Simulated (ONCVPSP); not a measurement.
**Pu: ONCV pseudisation with BLYP, scalar-relativistic reference atom.**

```
Element                 : Pu (Z = 94)
Generator               : ONCVPSP 4.0.1
Type                    : optimised norm-conserving Vanderbilt (ONCV)
Functional              : BLYP
Relativity              : scalar-relativistic
Frozen core             : [Xe] 4f14 5d10
Valence charge          : 16
Reference configuration : 5f6 6s2 6p6 7s2
Partial waves           : 6s+7s: rc 2.45 bohr, ncon 3, nbas 7, qcut 5 1/bohr, 2 projectors; 6p: rc 2.90 bohr, ncon 3, nbas 6, qcut 5.3 1/bohr, 2 projectors, debl 1.3 Ha; d scattering state at 0.16 Ha: rc 1.65 bohr, ncon 4, nbas 7, qcut 6.1 1/bohr, local; 5f: rc 1.65 bohr, ncon 4, nbas 9, qcut 11.9 1/bohr, 2 projectors, debl 4 Ha
Local potential         : the d channel
Core correction         : Teter function, fcfact 3.5, rcfact 1.4
```

All-electron outer shells of the reference configuration (BLYP, scalar-relativistic, ld1.x):

```csv
shell,level (eV),outermost node (bohr),outermost maximum (bohr)
6s,-48.83,0.75,1.29
6p,-22.17,0.85,1.56
7s,-3.75,1.69,3.47
5f,-1.75,0.42,0.99
```

Problem. Does the generator finish with these settings?

Solution. Yes, a potential is produced and its reference levels are reproduced.

Problem. Estimate the cutoffs (Ha) at which the residual kinetic energy of the hardest occupied pseudo-wave falls to 1 and 0.1 mHa per electron.

Solution. 47 Ha and 54 Ha.

Problem. Does the potential have ghost states?

Solution. Ghosts flagged at negative energy: s at -17.0 eV; GHOST(+) flagged for p at 102.9 eV. A true bound ghost makes a file unfit for plane-wave use.

Problem. Which valence shell sets the plane-wave cutoff?

Solution. 5f: 47 Ha for 1 mHa per electron, against 8 Ha for 6s.

Its largest configuration-test error is -4.8 meV (5f6 6s2 6p6 6d1 7s1). 2 of 4 tests not solved or not reliable.

Timing: the ONCVPSP run behind this took 8.1 s on one thread (processor not recorded).
